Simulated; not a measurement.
All-electron atom: Sg3+ in [Rn] 5f13 6d4 (not the ground configuration). Calculated with a radial shooting solver on a logarithmic mesh with Libxc functionals: scalar-relativistic Kohn-Sham, BLYP, spin-polarised, spherical densities, point nucleus; open shells are filled with parallel spins first (spin-orbit coupling, left out, can overturn this in heavy ions).

X-ray form factor f0, the Fourier transform of the density (f0(0) = 103):

sin(theta)/lambda (1/angstrom)  f0 (electrons)
0.05                                   102.040
0.1                                     99.349
0.15                                    95.399
0.2                                     90.746
0.25                                    85.853
0.3                                     81.033
0.4                                     72.208
0.5                                     64.727
0.6                                     58.485
0.8                                     48.830
1                                       41.809
1.25                                    35.362
1.5                                     30.371
2                                       22.542

Run time: the calculation behind this took 0.63 s of wall time on one thread (processor not recorded).
